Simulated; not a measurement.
A set of 12 reactions (ligand exchange), with CCSD(T)/CBS values in kJ/mol:

```csv
reaction,ΔE
`C[Se]C` + PH₃ → `C[Se]P` + CH₄,-68.6
`[SH][Al]([SH])[Cl]` + CH₃OH → `C[O][Al]([SH])[SH]` + HCl,30.1
`[OH][Cd][Cl]` + NH₃ → `[NH2][Cd][Cl]` + H₂O,10.7
`C[Si](F)(F)Cl` + `CCO` → `CCO[Si](C)(F)Cl` + H–F,28.3
`[NH2][AlH][Br]` + HBr → `[Br][AlH][Br]` + NH₃,-66.4
`[F][Ti]([Cl])([Cl])[Cl]` + H–F → `[F][Ti]([F])([Cl])[Cl]` + HCl,-9.5
`C=NC[SiH2]C` + `[NH2][SnH3]` → `C[SiH2][NH][SnH3]` + `C=NC`,-70.9
`[CH3][Ge]([CH3])([OH])[F]` + HCl → `[CH3][Ge]([OH])([F])[Cl]` + CH₄,-88.6
`O=[CH][Al]([OH])[SiH3]` + `CCBO` → `CCBO[SiH3]` + `O=[CH][AlH][OH]`,-76.8
`COB(N)Br` + HCl → `NB(Cl)Br` + CH₃OH,41.6
`F[SiH](Cl)[SiH2][SiH3]` + HBr → `[SiH3][SiH2]Br` + `F[SiH2]Cl`,-92.0
`C=NC[SiH2]C` + `BO` → `BO[SiH2]C` + `C=NC`,-95.6
```

Gas-phase electronic energies from the program, PBE0-D4/def2-TZVP geometries. CBS: MP2 limit from def2 TZ/QZ plus the TZ coupled-cluster correction, frozen cores. This one scheme is used for every species. DFT in def2-TZVPP. B3LYP here is the variant with VWN-RPA as its local correlation; programs differ in this. Elements past krypton have def2 core potentials. For Br, Cd, Ge, Se, Sn, Ti outer-core shells are correlated without core-valence functions, which leaves a few kJ/mol of doubt a bond. Scalar relativity is left out up to krypton. Each species was taken in one conformer, which may not be the lowest.

Give the mean, mean absolute and largest difference (level minus CCSD(T)/CBS, kJ/mol) for: r2SCAN-D4, B3LYP-D4, ωB97M-V, B2PLYP, PBE, r2SCAN, B3LYP, HF/def2-TZVPP, MP2/def2-TZVPP, SCS-MP2/def2-TZVPP, SCS-MP2/def2-QZVPP, HF/CBS(def2), MP2/CBS(def2), CCSD/CBS(def2). (An estimate is asked.)

The program gave:
```
             level  mean  mean absolute  largest
         r2SCAN-D4   0.5            5.5    -13.5
          B3LYP-D4  -0.5            4.2    -11.3
           ωB97M-V  -0.7            3.7    -15.9
            B2PLYP  -0.8            4.2      8.6
               PBE   5.0           10.5     27.0
            r2SCAN   0.5            5.8    -14.4
             B3LYP  -0.2            5.8    -17.4
     HF/def2-TZVPP  -7.3           13.2    -27.3
    MP2/def2-TZVPP  -1.4            3.3     -7.4
SCS-MP2/def2-TZVPP  -2.3            4.2    -11.8
SCS-MP2/def2-QZVPP  -2.7            3.7    -13.4
      HF/CBS(def2)  -7.6           13.9    -30.2
     MP2/CBS(def2)  -2.2            4.8     12.9
    CCSD/CBS(def2)  -1.1            2.1     -6.8
```

The largest T1 diagnostic in the set is 0.024, for `[F][Ti]([Cl])([Cl])[Cl]` (customary mark 0.02).

CCSD(T)/CBS is a level of theory with its own doubt, and the functionals carry their triple-zeta basis error, so these figures describe this set and don't rank the functionals.

Wall times of runs on species here (2 to 15 atoms): PBE0-D4/def2-TZVPP single point (38 runs), 0.15 to 12 s each on 2 to 4 threads, plus one NVIDIA H100 GPU for one of the runs; B97M-V/def2-TZVPP single point (33 runs), 0.45 to 17 s each on 2 to 4 threads; MP2/def2-QZVPP single point (27 runs), 3.5 to 43 s each on 2 to 4 threads, plus one NVIDIA H100 GPU for 5 of the runs; PBE0-D4/def2-TZVP vibrational analysis (33 runs), 0.8 s to 4 min each on 2 to 4 threads, plus one NVIDIA H100 GPU for 2 of the runs. They ran on various AMD EPYC, Arm Neoverse and Intel Xeon processors (where recorded). Some hosts and some GPUs were shared, and the program was a development build.
